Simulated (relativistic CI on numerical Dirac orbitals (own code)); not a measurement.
Radial Dirac CI calculation of Db2+.

Command:

```sh
python run_levels.py task.json out
```

Input:

```
atom Db  Z=105  charge=2  electrons=103
nucleus A=268  rms_radius_fm=5.9599
hamiltonian dirac-coulomb  breit=on  qed=on  c_scale=1
orbitals kli  potential=per-configuration
slater_scale 1
correlation none
mixing on
grid step=0.0125 r_max=107.9
scf mixing=0.4 start=green max_iterations=150 tolerance=2e-08 node_fill=0.05
configurations
  [Rn] 5f14 6d2 7s
end
```

Output:

```
SCF 1: [Rn] 5f14 6d2 7s
 iter      energy (Ha)   residual   last orbital (Ha)
    1    -39631.908841   3.17e+00     -1.54263
    2    -39691.597708   1.30e+00     -0.99139
    3    -39696.344467   5.06e-01     -0.92018
    4    -39697.177132   2.21e-01     -0.92991
    5    -39697.288965   2.72e-02     -0.91995
    6    -39697.301398   4.33e-03     -0.92200
    7    -39697.302137   2.68e-03     -0.92278
    8    -39697.302998   9.44e-04     -0.92329
    9    -39697.302844   1.10e-04     -0.92321
   10    -39697.302822   6.00e-06     -0.92319
   11    -39697.302822   3.14e-07     -0.92320
   12    -39697.302822   3.27e-08     -0.92320
   13    -39697.302822   3.42e-09     -0.92320
orbital energies (Ha): 5f5/2 -1.7324  5f7/2 -1.6119  6s -3.8649  6p1/2 -2.8146  6p3/2 -1.9724  6d3/2 -0.8775  6d5/2 -0.8235  7s -0.9232
configuration averages (Ha): Dirac-Coulomb, Breit, QED
  6d2 7s                      -39697.302822   61.733896   44.443153
levels: no., configuration, term, J, E (cm-1), weight
   1 6d2 7s                 4F   3/2              0.0  0.94
   2 6d2 7s                 4F   5/2           2624.8  0.92
   3 6d2 7s                 4F   7/2           7153.3  0.98
   4 6d2 7s                 4F   9/2          11847.7  0.95
   5 6d2 7s                 4P   1/2          13065.0  0.95
   6 6d2 7s                 4P   5/2          15019.1  0.58
   7 6d2 7s                 4P   3/2          15386.8  0.95
   8 6d2 7s                 2F   5/2          20800.8  0.68
   9 6d2 7s                 2D   3/2          22280.1  0.82
  10 6d2 7s                 2G   7/2          24603.9  0.73
  11 6d2 7s                 2G   9/2          26703.7  0.95
  12 6d2 7s                 2D   5/2          27109.1  0.58
  13 6d2 7s                 2F   7/2          31610.7  0.72
  14 6d2 7s                 2P   1/2          31863.9  0.92
lowest total energy -39591.215468 Ha
end: converged
```

With so few configurations and no correlation, terms lie too far apart (by 10 to 50 % or more near neutrality), their order can be wrong, and levels of other configurations are missing. Terms and fine structure of an open d or f shell near neutrality can be off by tens of per cent either way.
